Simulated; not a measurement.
Species: Ge3+. Configuration: [Ar] 3d10 4p1 (not the ground configuration). Method: Dirac Kohn-Sham, PBE, spin-unpolarised, spherical densities, point nucleus; open shells are shared between the two j in proportion to 2j + 1; computed with a radial shooting solver on a logarithmic mesh with Libxc functionals.

Unscreened Slater integrals over Kohn-Sham orbitals (eV). Large and small components are both included. Empty in this configuration: 4s1/2.

integral,value
"F0(4p3/2,4p3/2)",11.426
"F2(4p3/2,4p3/2)",6.0844
"F0(4p3/2,4p1/2)",11.494
"G2(4p3/2,4p1/2)",6.1160
"F0(4p3/2,3d5/2)",14.674
"F2(4p3/2,3d5/2)",3.2732
"G1(4p3/2,3d5/2)",1.2531
"G3(4p3/2,3d5/2)",1.1095
"F0(4p3/2,3d3/2)",14.684
"F2(4p3/2,3d3/2)",3.2532
"G1(4p3/2,3d3/2)",1.2372
"G3(4p3/2,3d3/2)",1.0975
"F0(4p3/2,4s1/2)",12.244
"G1(4p3/2,4s1/2)",8.1757
"F0(4p1/2,4p1/2)",11.564
"F0(4p1/2,3d5/2)",14.835
"G3(4p1/2,3d5/2)",1.1450
"F0(4p1/2,3d3/2)",14.845
"G1(4p1/2,3d3/2)",1.2856
"F0(4p1/2,4s1/2)",12.333
"G1(4p1/2,4s1/2)",8.2985
"F0(3d5/2,3d5/2)",34.690
"F2(3d5/2,3d5/2)",16.223
"F4(3d5/2,3d5/2)",10.126
"F0(3d5/2,3d3/2)",34.803
"F2(3d5/2,3d3/2)",16.273
"G2(3d5/2,3d3/2)",16.249
"G4(3d5/2,3d3/2)",10.143
"F0(3d5/2,4s1/2)",16.791
"G2(3d5/2,4s1/2)",1.7627
"F0(3d3/2,3d3/2)",34.917
"F2(3d3/2,3d3/2)",16.325
"F0(3d3/2,4s1/2)",16.804
"G2(3d3/2,4s1/2)",1.7407
"F0(4s1/2,4s1/2)",13.320

Cost: the run behind this took 0.14 s (wall time) on one thread (processor not recorded).
